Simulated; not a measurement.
Results of a calculation; reference values are marked as such.
The neptunium ion Np25+, configuration [Xe] 4f14.

Code: a radial shooting solver on a logarithmic mesh with Libxc functionals. Model: Dirac Kohn-Sham, relativistic LDA (MacDonald-Vosko exchange, VWN5 correlation), spin-unpolarised, spherical densities, finite nucleus; Fermi nuclear charge, rms radius 5.7436 fm.

Energy parts (eV):
| part | energy |
|---|---|
| total | -776483.43 |
| kinetic | 951802.79 |
| electron-nucleus | -1963299.04 |
| Hartree | 245295.07 |
| exchange-correlation | -10282.26 |

Orbitals (lengths in bohr, moments of r in powers of bohr; r(90%) holds 90 % of the orbital's charge):
| orbital | occ. | eigenvalue (eV) | r(90%) |
|---|---|---|---|
| 1s1/2 | 2 | -118434.3 | 0.0250 |
| 2s1/2 | 2 | -22748.68 | 0.0885 |
| 2p1/2 | 2 | -21998.63 | 0.0765 |
| 2p3/2 | 4 | -18023.47 | 0.0902 |
| 3s1/2 | 2 | -6228.787 | 0.215 |
| 3p1/2 | 2 | -5882.168 | 0.206 |
| 3p3/2 | 4 | -4960.499 | 0.232 |
| 3d3/2 | 4 | -4405.445 | 0.207 |
| 3d5/2 | 6 | -4217.918 | 0.214 |
| 4s1/2 | 2 | -2042.634 | 0.450 |
| 4p1/2 | 2 | -1884.397 | 0.452 |
| 4p3/2 | 4 | -1639.263 | 0.501 |
| 4d3/2 | 4 | -1385.006 | 0.506 |
| 4d5/2 | 6 | -1339.315 | 0.521 |
| 4f5/2 | 6 | -1003.431 | 0.519 |
| 4f7/2 | 8 | -991.1070 | 0.526 |
| 5s1/2 | 2 | -884.2523 | 0.868 |
| 5p1/2 | 2 | -818.1308 | 0.894 |
| 5p3/2 | 4 | -747.0674 | 0.971 |

The highest occupied level is 5p3/2 at -747.07 eV. For comparison, the ionisation energy in NIST's Atomic Spectra Database is 770 eV (theoretical). In exact Kohn-Sham theory the highest level is minus the ionisation energy; the functional's error, spin-orbit coupling or QED terms that a run lacks, the filling of open shells and the uncertainty of a tabulated value can all part the two.

Run time: the calculation behind this took 0.13 s (wall time) on one thread (processor not recorded).
